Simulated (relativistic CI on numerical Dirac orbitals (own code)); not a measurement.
**Forbidden transitions in Db⁷⁷⁺**

Calculated at this level of theory: Dirac-Coulomb-Breit CI, KLI orbitals optimised for each configuration, a model potential for QED, unscaled Slater integrals (own radial code, finite nucleus).

CI space (outside the closed core [Ne] 3s2): 3p6 3d10, 3p6 3d9 4s, 3p6 3d9 4p, 3p6 3d9 4d, 3p5 3d10 4s, 3p6 3d9 4f, 3p6 3d8 4s2, 3p5 3d10 4p, 3p6 3d8 4s 4p, 3p5 3d10 4d, 3p6 3d8 4s 4d, 3p6 3d9 5s, 3p6 3d8 4p2, 3p5 3d9 4s2, 3p5 3d10 4f, 3p6 3d9 5p. Levels of other configurations are missing.

```
λ vac (nm)                  Lower                      Upper  Type   A (s⁻¹)  log gf
   0.15654      3p6 3d10 1S_0 [1]     3p5 3d10 4f 3F_2 [149]    E2  7.75e+12   -1.85
   0.20415      3p6 3d10 1S_0 [1]      3p5 3d10 4f 1D_2 [79]    E2  7.70e+12   -1.62
   0.20597      3p6 3d10 1S_0 [1]      3p5 3d10 4f 3D_2 [74]    E2  2.35e+11   -3.13
   0.23019      3p6 3d10 1S_0 [1]      3p5 3d10 4p 3P_2 [54]    E2  4.54e+11   -2.74
   0.24122      3p6 3d10 1S_0 [1]       3p6 3d9 4d 3D_2 [50]    E2  1.06e+11   -3.33
   0.24406      3p6 3d10 1S_0 [1]      3p6 3d9 4f 1D°_2 [43]    M2  4.01e+10   -3.75
   0.25877      3p6 3d10 1S_0 [1]       3p6 3d9 4d 1D_2 [29]    E2  4.01e+11   -2.70
   0.26652      3p6 3d10 1S_0 [1]       3p6 3d9 4d 3D_2 [17]    E2  2.30e+11   -2.91
   0.31350    3p6 3d9 4s 3D_3 [2]     3p6 3d8 4s2 3P_1 [119]    E2  7.84e+10   -3.46
   0.31384    3p6 3d9 4s 3D_3 [2]     3p6 3d8 4s2 1G_4 [118]    E2  2.39e+10   -3.50
   0.31412    3p6 3d9 4s 1D_2 [3]     3p6 3d8 4s2 1G_4 [118]    E2  5.85e+10   -3.11
   0.31427    3p6 3d9 4s 3D_3 [2]     3p6 3d8 4s2 3P_2 [116]    E2  6.76e+10   -3.30
   0.31482   3p6 3d9 4p 3F°_3 [5]  3p6 3d8 4s 4p 3H°_5 [135]    E2  6.75e+10   -2.96
   0.31491    3p6 3d9 4s 3D_2 [7]     3p6 3d8 4s2 3F_2 [142]    E2  1.16e+11   -3.06
   0.31553    3p6 3d9 4s 3D_3 [2]     3p6 3d8 4s2 3F_3 [115]    E2  4.87e+10   -3.29
   0.31581    3p6 3d9 4s 1D_2 [3]     3p6 3d8 4s2 3F_3 [115]    E2  3.31e+10   -3.46
   0.31882      3p6 3d10 1S_0 [1]        3p6 3d9 4s 3D_2 [7]    E2  6.44e+10   -3.31
   0.34472    3p6 3d9 4s 3D_2 [7]     3p6 3d8 4s2 1G_4 [118]    E2  6.97e+10   -2.95
   0.34523    3p6 3d9 4s 1D_2 [3]     3p6 3d8 4s2 1D_2 [101]    E2  1.10e+11   -3.01
   0.34570   3p6 3d9 4p 3P°_2 [4]  3p6 3d8 4s 4p 3D°_1 [112]    E2  8.13e+10   -3.36
   0.34587   3p6 3d9 4p 3F°_3 [5]  3p6 3d8 4s 4p 1D°_2 [111]    E2  8.52e+10   -3.12
   0.34600   3p6 3d9 4p 3F°_3 [5]  3p6 3d8 4s 4p 3D°_3 [110]    E2  3.44e+10   -3.36
   0.34639    3p6 3d9 4s 3D_3 [2]     3p6 3d8 4s2 3F_4 [100]    E2  9.23e+10   -2.83
   0.34673    3p6 3d9 4s 1D_2 [3]     3p6 3d8 4s2 3F_4 [100]    E2  4.24e+10   -3.16
   0.34676    3p6 3d9 4s 3D_2 [7]     3p6 3d8 4s2 3F_3 [115]    E2  3.96e+10   -3.30
   0.34713   3p6 3d9 4p 3P°_2 [4]  3p6 3d8 4s 4p 3D°_3 [109]    E2  1.13e+11   -2.85
   0.34722   3p6 3d9 4p 3P°_2 [4]  3p6 3d8 4s 4p 3D°_2 [107]    E2  5.11e+10   -3.34
   0.34733   3p6 3d9 4p 3F°_3 [5]  3p6 3d8 4s 4p 3F°_4 [108]    E2  1.01e+11   -2.78
   0.34780  3p6 3d9 4p 3F°_4 [10]  3p6 3d8 4s 4p 5F°_5 [153]    E2  4.90e+10   -3.01
   0.35039      3p6 3d10 1S_0 [1]        3p6 3d9 4s 1D_2 [3]    E2  8.07e+10   -3.13
```

Terms are leading LS components. Brackets give the number of a level in order of energy, since labels repeat. The list gives strong lines, with weight on those to low levels, among the lowest 200 of 465 levels, so that lines to higher ones, which can be the strongest, are missing. Levels whose partners in the same complex of configurations lie outside the list can be far off, and so can their lines. Rates are taken at the computed energies, electric ones in the length gauge.

At this charge energies of transitions that change n are usually good to better than 1 %, and those within a shell (Δn = 0) to a few per cent.

LS names give the leading component of a level, which can be under half, so a name can repeat, a term be missing and a line seem to break the LS rules.

Cost: the run behind this needed 1.6 s on one thread (processor not recorded).
